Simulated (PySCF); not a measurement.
Which level of theory gave which numbers?

Ti(C5H4Me)Br3, C6H7Br3Ti (singlet state).
Geometry (PBE0-D3(BJ)/def2-SVP, Å), atoms numbered from 1 in this order:
```
atom  x, y, z in Å
Ti1   -0.2670   -0.4912   -1.3300
C2     0.3349    0.5377    0.6754
C3     1.1854    1.7626    0.6519
C4    -1.0848    0.4936    0.6196
C5    -1.4946   -0.8581    0.6057
C6    -0.3314   -1.6671    0.6787
C7     0.7892   -0.8100    0.7274
H8     2.1577    1.5560    0.1841
H9     1.3658    2.1243    1.6770
H10    0.6970    2.5691    0.0871
H11   -1.7406    1.3585    0.5449
H12   -2.5170   -1.2183    0.5016
H13   -0.3077   -2.7548    0.6474
H14    1.8315   -1.1230    0.7472
Br15   1.9310   -0.4937   -2.2070
Br16  -1.2818    1.3583   -2.3927
Br17  -1.2963   -2.3445   -2.3579
```

The closed-shell ground state was solved 3 times with PySCF (density fitting, gas phase), always in the pcSseg-1 (pcSseg-2 on Ti) basis (333 functions), with these functionals: B3LYP, PBE and PBE0. The calculation is non-relativistic and has no spin–orbit coupling, an omission that weighs most on bromine.

| row | total energy (Eh) | HOMO (eV) | LUMO (eV) | dipole (D) |
| --- | --- | --- | --- | --- |
| P | -8804.3042 | -7.22 | -3.10 | 4.44 |
| Q | -8802.5535 | -6.38 | -3.74 | 4.04 |
| R | -8802.8180 | -7.51 | -2.95 | 4.62 |

Question: Which functional belongs to which row?

Answer: P = B3LYP, Q = PBE, R = PBE0. By rising HOMO–LUMO gap: PBE (GGA) 2.64 eV; B3LYP (global hybrid, 20 % exact exchange) 4.12 eV; PBE0 (global hybrid, 25 % exact exchange) 4.56 eV. Total energies of different functionals aren't bounds to one another; each is stationary for its own functional.

Wall-clock times with 17 atoms in the input: B3LYP/pcSseg-1 Ti:pcSseg-2 NMR shielding, 86 s; PBE/pcSseg-1 Ti:pcSseg-2 NMR shielding, 1.7 min; PBE0/pcSseg-1 Ti:pcSseg-2 NMR shielding, 1.9 min. They ran on 2 threads of Intel Xeon at 2.6 GHz. The times give a sense of scale, and aren't a controlled comparison. The hosts were shared with other jobs.
